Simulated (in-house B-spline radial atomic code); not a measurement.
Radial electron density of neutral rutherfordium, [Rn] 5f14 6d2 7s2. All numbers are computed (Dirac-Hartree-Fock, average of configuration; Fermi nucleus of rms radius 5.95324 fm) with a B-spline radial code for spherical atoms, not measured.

Columns: r (bohr), 4πr²n(r) (electrons per bohr), bar.

```
0.000192    5.404 #
0.000243    7.616 ##
0.000308     10.6 ##
0.000389     14.5 ###
0.000492    19.65 ####
0.000623    26.39 ######
0.000788    35.02 #######
0.000997    45.93 ##########
 0.00126    59.35 #############
  0.0016    75.83 ################
 0.00202    94.44 ####################
 0.00255    114.9 ########################
 0.00323      136 #############################
 0.00409    155.1 #################################
 0.00517    169.2 ####################################
 0.00654    175.4 #####################################
 0.00827    172.4 #####################################
  0.0105    162.2 ##################################
  0.0132    152.2 ################################
  0.0167    151.5 ################################
  0.0212      167 ###################################
  0.0268    191.9 #########################################
  0.0339    207.2 ############################################
  0.0429    197.1 ##########################################
  0.0542    174.5 #####################################
  0.0686    173.8 #####################################
  0.0868    199.6 ##########################################
    0.11    202.4 ###########################################
   0.139    161.3 ##################################
   0.176    137.8 #############################
   0.222    155.6 #################################
   0.281    142.8 ##############################
   0.356    87.59 ###################
    0.45    59.32 #############
   0.569    58.93 #############
    0.72    49.26 ##########
   0.911    32.83 #######
    1.15    20.46 ####
    1.46    11.38 ##
    1.84    5.551 #
    2.33    2.671 #
    2.95    1.546 
    3.73    0.913 
    4.72   0.4254 
    5.97   0.1375 
    7.56  0.02788 
    9.56 0.003275 
    12.1 0.0001965
```

On this grid the curve has 4 maxima, near 0.00654, 0.0339, 0.11, 0.222 bohr.

The 6d5/2 radial function P(r) = rR(r), positive near the nucleus, with its small component Q(r) (sign convention: Q ≈ (P' + κP/r)/2c):

| r (bohr) | P | Q |
| --- | --- | --- |
| 0.00517 | 0.0006274 | -7.98e-05 |
| 0.00827 | 0.002208 | -0.0002797 |
| 0.0132 | 0.007263 | -0.0009168 |
| 0.0212 | 0.02192 | -0.002766 |
| 0.0339 | 0.05554 | -0.007075 |
| 0.0542 | 0.1065 | -0.01416 |
| 0.0868 | 0.117 | -0.01875 |
| 0.139 | -0.01574 | -0.009914 |
| 0.222 | -0.1714 | 0.00749 |
| 0.356 | 0.02122 | 0.007172 |
| 0.569 | 0.2667 | -0.005355 |
| 0.911 | -0.06348 | -0.003784 |
| 1.46 | -0.5285 | 0.002372 |
| 2.33 | -0.6148 | 0.003226 |
| 3.73 | -0.4084 | 0.001749 |
| 5.97 | -0.1625 | 0.0005586 |
| 9.56 | -0.03056 | 8.921e-05 |

Time and hardware: a run of the calculation behind this took 2.5 s on one thread (processor not recorded).
